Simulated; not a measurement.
`C[CH](F)[AlH2]` and `C[CH]([AlH2])BF` differ in one atom or group.

PBE0-D4/def2-TZVP geometries, multiplicity 1. Each molecule was computed in one conformer, which needn't be the lowest.

| property | `C[CH](F)[AlH2]` |
| --- | --- |
| LUMO energy (PBE0/def2-TZVPP) / eV | -1.61 |
| HOMO–LUMO gap (PBE0/def2-TZVPP) / eV | 5.86 |
| LUMO energy (ωB97M-V/def2-TZVPP) / eV | -0.04 |
| HOMO energy (PBE/def2-TZVPP) / eV | -6.10 |
| HOMO–LUMO gap (ωB97M-V/def2-TZVPP) / eV | 9.69 |
| HOMO energy (ωB97M-V/def2-TZVPP) / eV | -9.73 |

Task: What does the change do to each property? (Estimate.)

Result: Computed: 
| property | `C[CH]([AlH2])BF` | shift |
| --- | --- | --- |
| LUMO energy (PBE0/def2-TZVPP) / eV | -1.75 | -0.14 |
| HOMO–LUMO gap (PBE0/def2-TZVPP) / eV | 6.02 | 0.16 |
| LUMO energy (ωB97M-V/def2-TZVPP) / eV | -0.12 | -0.08 |
| HOMO energy (PBE/def2-TZVPP) / eV | -6.55 | -0.45 |
| HOMO–LUMO gap (ωB97M-V/def2-TZVPP) / eV | 9.82 | 0.13 |
| HOMO energy (ωB97M-V/def2-TZVPP) / eV | -9.94 | -0.21 |

With PBE0 the HOMO falls by 0.30 eV and the LUMO falls by 0.14 eV, so the gap widens by about 0.16 eV. PBE moves the HOMO by -0.45 eV and ωB97M-V by -0.21 eV.

Wall-clock times of runs on species here (10 to 12 atoms): PBE0-D4/def2-TZVPP single point (2 runs), 2.3 to 3.3 s each on 2 to 4 threads; PBE0-D4/def2-TZVP vibrational analysis, 2.4 min on 2 threads. They ran on AMD EPYC 7R13 or Arm Neoverse V1. The hosts were shared with other jobs. The program was a development build.
